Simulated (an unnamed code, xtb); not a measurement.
C6H6SSi: which of two isomers lies lower

Structure a is `C#Cc1csc([SiH3])c1`, a singlet and structure b is `C#CC1=C[SiH2]SC=C1`, a singlet. Both are isolated molecules in the gas phase, relaxed with PBE-D3(BJ)/def2-SVP.

Quicker runs give these differences E(b) − E(a): GFN2-xTB −0.077 eV; HF/STO-3G +0.262 eV (at GFN2-xTB geometries); r2SCAN-D4/def2-SVP −0.092 eV (at GFN2-xTB geometries).

**Question.** Which of the two would you expect CCSD(T)/def2-SVP + ΔMP2/def2-TZVPP electronic energies to favour?

**Answer.** Structure b; the calculation gives E(b) − E(a) = −0.066 eV.

Level by level:

```tsv
level	geometry	E(b) − E(a) (eV)	departure from the last row (eV)	job, with rough time for the two
GFN2-xTB	GFN2-xTB	−0.077	−0.011	optimisation
HF/STO-3G	GFN2-xTB	+0.262	+0.327	single point, 0.4 s
r2SCAN-D4/def2-SVP	GFN2-xTB	−0.092	−0.027	single point, 4.1 s
PBE-D3(BJ)/def2-SVP	PBE-D3(BJ)/def2-SVP	−0.116	−0.051	optimisation, 20 s
HF/def2-SVP	PBE-D3(BJ)/def2-SVP	−0.230	−0.164	part of the CCSD(T) run
MP2/def2-SVP	PBE-D3(BJ)/def2-SVP	+0.113	+0.178	part of the CCSD(T) run
CCSD(T)/def2-SVP	PBE-D3(BJ)/def2-SVP	−0.069	−0.003	single point
CCSD(T)/def2-SVP + ΔMP2/def2-TZVPP	PBE-D3(BJ)/def2-SVP	−0.066		single point, 79 s
```

As drawn, b has 1 C–C, 2 C=C, 1 S–Si, 1 C–S, 1 C–H in place of 3 C∷C, 2 C∷S, 1 Si–H (∷ is an aromatic bond). Structure a has a 5-membered ring (with an aromatic ring), b a 6-membered ring.

HF/STO-3G, MP2/def2-SVP put the two in the other order. The largest departure from CCSD(T)/def2-SVP + ΔMP2/def2-TZVPP is that of HF/STO-3G, 0.327 eV. The last row adds to CCSD(T) the change of the MP2 difference between the two basis sets, here +0.003 eV.

With thermal terms from frequencies at re-optimised GFN2-xTB minima (ideal gas, soft modes damped towards free rotors, one conformer each, 298.15 K, 1 atm): on the last row, ΔE + ΔZPE = +0.021, ΔH = +0.011, ΔG = +0.040 eV. The free energy reverses the electronic order.

The correlated steps freeze 16 core orbitals. Programs: unnamed code, xtb 6.7.1; the last row on 4 threads of Arm Neoverse V2 on a shared host.
